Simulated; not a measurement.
Tuning the range parameter of LC-ωPBE so that −HOMO meets the ionisation energy; basis def2-SVP. System: [Ni(MeOH)6]2+ (C6H24NiO6²⁺). Charge 2, multiplicity 3. Geometry: PBE-D4/def2-SVP. The ionised state is a quartet, and HOMO is the level of the spin that leaves.

Geometry of the triplet:

```xyz
37

Ni    0.229    0.215   -0.079
O    -1.457    0.175    1.128
C    -2.791   -0.096    0.623
H    -1.523    0.848    1.833
H    -3.473   -0.302    1.470
H    -2.720   -0.998   -0.009
H    -3.174    0.753    0.022
O     2.090    0.258   -1.046
C     2.847   -0.909   -1.457
H     2.204    0.960   -1.717
H     2.441   -1.352   -2.391
H     2.786   -1.641   -0.631
H     3.908   -0.636   -1.616
O    -0.838    0.826   -1.751
C    -1.474    0.068   -2.809
H    -0.597    1.714   -2.082
H    -2.362    0.613   -3.187
H    -1.802   -0.890   -2.367
H    -0.771   -0.126   -3.646
O     1.419   -0.288    1.545
C     1.105   -0.399    2.954
H     2.360   -0.050    1.433
H     1.794   -1.116    3.441
H     0.074   -0.788    3.026
H     1.172    0.586    3.463
O    -0.171   -1.768   -0.531
C    -0.207   -2.817    0.473
H     0.220   -2.134   -1.348
H    -0.671   -3.726    0.042
H    -0.838   -2.450    1.301
H     0.809   -3.049    0.850
O     0.552    2.276    0.121
C    -0.444    3.240    0.546
H     1.422    2.544    0.477
H    -0.573    3.237    1.648
H    -1.393    2.964    0.052
H    -0.152    4.257    0.219
```

```tsv
ω (1/bohr)	HOMO (eV)	LUMO (eV)	vertical IE (eV)	HOMO + IE (eV)
0.15	-15.32	-8.98	16.24	0.92
0.2	-16.06	-8.45	16.56	0.50
0.3	-17.37	-7.51	17.27	-0.10
```

Problem. Estimate the row for 0.1 bohr⁻¹.

Solution. 
| ω (1/bohr) | HOMO (eV) | LUMO (eV) | vertical IE (eV) | HOMO + IE (eV) |
| --- | --- | --- | --- | --- |
| 0.1 | -14.54 | -9.58 | 16.00 | 1.46 |

Problem. Where does the tuning condition hold?

Solution. Near ω = 0.28 bohr⁻¹, by linear interpolation.

Cost: 8 timed runs behind this (inputs of 37 atoms) took 3.8 to 7.5 s of wall time each (median 6.3 s), on one NVIDIA H100 GPU, with 2 threads of AMD EPYC 7R13. Launch command: `dft run in.yaml --threads 2 --pin off --events-out ev --progress --plain --max-ram 31744MiB --backend cuda --devices 0, --max-vram 18GiB`. The hosts and some GPUs were shared with other jobs. The program was a development build.
